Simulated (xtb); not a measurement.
Harmonic IR lines of one isomer of CH₆O₂Si, unscaled. Calculation: GFN2-xTB (xtb).

wavenumber (cm⁻¹): 156 (w), 216 (w), 297 (s), 677 (m), 693 (w), 736 (m), 786 (m), 816 (m), 823 (w), 833 (m), 898 (vs), 943 (s), 1384 (w), 2235 (s), 3036 (m), 3067 (w), 3675 (w), 3713 (w)

Name which structure gives these lines.
(A) `OCO[SiH3]`
(B) `C[SiH](O)O`
(C) `OC[SiH2]O`
(D) `OC(O)[SiH3]`

B, `C[SiH](O)O`
